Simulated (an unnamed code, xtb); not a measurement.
## C4H13NSi: 8 structures ranked

8 gas-phase structures of C4H13NSi, from a drawn sample of its isomers (lower ones may exist). Each was relaxed with GFN2-xTB; where two conformers were screened, the lower at r2SCAN-D4/def2-SVP is listed:

A. `CCC[SiH2]NC`, a singlet
B. `CC[C@H](C)[SiH2]N`, a singlet
C. `C[SiH2]NC(C)C`, a singlet
D. `CC[SiH2]N(C)C`, a singlet
E. `CC(C)C[SiH2]N`, a singlet
F. `CC[Si@H](C)NC`, a singlet
G. `CC(C)(C)N[SiH3]`, a singlet
H. `CC(C)NC[SiH3]`, a singlet

Problem. Which do you expect lowest at r2SCAN-D4/def2-SVP, and how would the others follow?

Solution. Calculated order at r2SCAN-D4/def2-SVP: F (0.0), E (5.3), C (12.4), B (14.5), A (41.2), G (44.2), D (63.2), H (130.1) kJ/mol. Less than 1 kcal/mol parts C and B; A and G, so the order within those pairs means little.

Energies above the lowest of each column, in kJ/mol; the last columns are at B3LYP/def2-SVP geometries and were run for some of them only (a dash: not run or not comparable):

| structure | GFN2-xTB | HF/STO-3G | r2SCAN-D4/def2-SVP | B3LYP/def2-SVP | CCSD(T)/def2-SVP + ΔMP2/def2-TZVPP |
| --- | --- | --- | --- | --- | --- |
| F | 84.9 | 0.0 | 0.0 | 0.0 | 0.9 |
| E | 48.6 | 34.2 | 5.3 | 6.6 | 0.0 |
| C | 36.4 | 23.5 | 12.4 | 9.6 | 14.7 |
| B | 56.3 | 45.3 | 14.5 | 18.2 | 8.8 |
| A | 61.3 | 43.9 | 41.2 | 34.6 | 43.6 |
| G | 0.0 | 70.4 | 44.2 | 47.8 | – |
| D | 55.8 | 54.5 | 63.2 | – | – |
| H | 119.4 | 111.0 | 130.1 | – | – |

CCSD(T)/def2-SVP + ΔMP2/def2-TZVPP puts E lowest of those it was run on, with F within 1 kcal/mol; GFN2-xTB picks G. CCSD(T)/def2-SVP + ΔMP2/def2-TZVPP orders those it was run on as E (0.0), F (0.9), B (8.8), C (14.7), A (43.6) kJ/mol. Less than 1 kcal/mol parts E and F, so the order within that pair means little. Some further structures that were screened fall inside this span and aren't listed. Flexible structures stand in one conformer each, not always the lowest. Frequencies (GFN2-xTB) were run for A, B, C, E, F alone. ΔMP2 is the change of the MP2 energy from the smaller to the larger basis.

Over these structures GFN2-xTB departs from r2SCAN-D4/def2-SVP by 29.8 kJ/mol on average once a common shift is removed. The r2SCAN-D4/def2-SVP energy: about 0.69 s on a shared host (unnamed code).

Hardware used for the timed runs behind this: 4 threads of AMD EPYC 9R45 (Zen 5). The machines were shared with other jobs.
